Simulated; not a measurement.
Reactions of CH7ClSiSn (`[CH3][SnH2][SiH2]Cl`).

Isolated molecules relaxed with PBE0-D4/def2-TZVP; ΔE leaves out vibrations. CCSD(T)/CBS adds triple-zeta CCSD(T) − MP2 to the extrapolated MP2 energy (def2 sets, frozen cores). This one scheme is used for every species. DFT in def2-TZVPP. B3LYP here is the variant with VWN-RPA as its local correlation; programs differ in this. Elements past krypton have def2 core potentials. For In, Se, Sn outer-core shells are correlated without core-valence functions, which leaves a few kJ/mol of doubt a bond. Scalar relativity is left out up to krypton. Each species was taken in one conformer, which may not be the lowest.

```json
{"reaction": "`[CH3][SnH2][SiH2]Cl` + `C[SeH]` → `C[Se][SiH2]Cl` + `[CH3][SnH3]`", "CCSD(T)/CBS(def2) (kJ/mol)": "-41"}
{"reaction": "`[CH3][SnH2][SiH2]Cl` + BH₃ → `B[SiH2]Cl` + `[CH3][SnH3]`", "CCSD(T)/CBS(def2) (kJ/mol)": "45"}
{"reaction": "`[CH3][SnH2][SiH2]Cl` + NH₃ → `[CH3][SnH2][SiH2]N` + HCl", "CCSD(T)/CBS(def2) (kJ/mol)": "58"}
{"reaction": "`[CH3][SnH2][SiH2]Cl` + `[NH2][AlH][SiH3]` → `[NH2][AlH][SiH2][SiH2]Cl` + `[CH3][SnH3]`", "CCSD(T)/CBS(def2) (kJ/mol)": "12"}
{"reaction": "`[CH3][SnH2][SiH2]Cl` → `[SiH3][SnH2][CH2]Cl`", "CCSD(T)/CBS(def2) (kJ/mol)": "164"}
{"reaction": "`[CH3][SnH2][SiH2]Cl` + CH₃NH₂ → `CN[SiH2]Cl` + `[CH3][SnH3]`", "CCSD(T)/CBS(def2) (kJ/mol)": "-40"}
{"reaction": "`[CH3][SnH2][SiH2]Cl` + `[SiH3]BO[SiH3]` → `C[SiH2]BO[SiH3]` + `Cl[SiH2][SnH3]`", "CCSD(T)/CBS(def2) (kJ/mol)": "?"}
{"reaction": "`[CH3][SnH2][SiH2]Cl` + `[Cl][InH2]` → `[CH3][SnH2][SiH2][InH][Cl]` + HCl", "CCSD(T)/CBS(def2) (kJ/mol)": "32"}
{"reaction": "`[CH3][SnH2][SiH2]Cl` + H₂S → `[CH3][SnH2][SiH2]S` + HCl", "CCSD(T)/CBS(def2) (kJ/mol)": "?"}
{"reaction": "`[CH3][SnH2][SiH2]Cl` → `[CH3][SnH2][Cl]` + `[SiH2]`", "CCSD(T)/CBS(def2) (kJ/mol)": "?"}
```

Fill in the missing values. (An estimate is asked.)

Computed: `[CH3][SnH2][SiH2]Cl` + `[SiH3]BO[SiH3]` → `C[SiH2]BO[SiH3]` + `Cl[SiH2][SnH3]`: -5.4 kJ/mol; `[CH3][SnH2][SiH2]Cl` + H₂S → `[CH3][SnH2][SiH2]S` + HCl: +34.0 kJ/mol; `[CH3][SnH2][SiH2]Cl` → `[CH3][SnH2][Cl]` + `[SiH2]`: +253.9 kJ/mol.

Largest T1 diagnostic: 0.014, for `[SiH2]`.

Wall-clock times of runs on species here (2 to 14 atoms): PBE0-D4/def2-TZVPP single point (23 runs), 0.2 to 6 s each on 2 to 4 threads, plus one NVIDIA H100 GPU for one of the runs; PBE0-D4/def2-TZVP vibrational analysis (17 runs), 0.9 s to 3.1 min each on 2 to 4 threads, plus one NVIDIA H100 GPU for one of the runs. They ran on various AMD EPYC and Arm Neoverse processors (where recorded). Some hosts and some GPUs were shared with other jobs. The program was a development build.
